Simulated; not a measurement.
Reactions of `FB([SiH3])Br`.

Isolated molecules relaxed with PBE0-D4/def2-TZVP; ΔE leaves out vibrations. CCSD(T)/CBS is the MP2 limit (def2-TZVPP, def2-QZVPP) plus CCSD(T) − MP2 in def2-TZVPP, frozen cores. This one scheme is used for every species. def2 core potentials past Kr. For Br, Se, Te outer-core shells are correlated without core-valence functions, which leaves a few kJ/mol of doubt a bond. Scalar relativity is left out up to krypton. One conformer a species, not always the lowest.

Q: Order these by ΔE at CCSD(T)/CBS, lowest first. (An estimate is asked.)
A. `FB([SiH3])Br` + H–F → `FB(F)Br` + SiH₄
B. `FB([SiH3])Br` + `[OH][Al]([F])[SH]` → `[F][Al]([SH])[O][SiH3]` + `FBBr`
C. `FB([SiH3])Br` + `C#CSCO` → `O[SiH2]B(F)Br` + `C#CSC`
D. `FB([SiH3])Br` + `COC(=N)Cl` → `COB(F)Br` + `N=C([SiH3])Cl`
E. `FB([SiH3])Br` + `BO` → `OBB(F)[SiH3]` + HBr
F. `FB([SiH3])Br` + `CBr` → `FB(Br)Br` + `C[SiH3]`
G. `FB([SiH3])Br` + `NC[SeH]` → `NC[Se][SiH3]` + `FBBr`
H. `FB([SiH3])Br` + `OC[TeH]` → `[SiH3]OC[TeH]` + `FBBr`

A: D (-185.7 kJ/mol), C (-167.4 kJ/mol), A (-152.0 kJ/mol), F (-141.2 kJ/mol), B (-128.1 kJ/mol), H (-103.9 kJ/mol), G (-89.2 kJ/mol), E (+127.5 kJ/mol).

Largest T1 diagnostic: 0.015, for `OBB(F)[SiH3]`.

Wall-clock times of runs on species here (2 to 11 atoms): PBE0-D4/def2-TZVPP single point (23 runs), 0.15 to 8.6 s each; PBE0-D4/def2-TZVP vibrational analysis (21 runs), 1.2 s to 4.1 min each. They ran on 2 to 4 threads of various AMD EPYC, Arm Neoverse and Intel Xeon processors (where recorded). Some hosts were shared, and the program was a development build.
